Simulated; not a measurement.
Calculated with a radial shooting solver on a logarithmic mesh with Libxc functionals: Dirac Kohn-Sham, PBEsol, spin-unpolarised, spherical densities, point nucleus; open shells are shared between the two j in proportion to 2j + 1. Each species is in its NIST ground configuration. Rank W, Cr, Mo, Sg by Delta-SCF ionisation energy (eV), largest first.

Answer. W 8.930, Sg 7.694, Mo 6.906, Cr 6.873.

Cost: 8 timed runs behind this needed 0.09 to 0.25 s of wall time each (median 0.16 s), on one thread (processor not recorded).
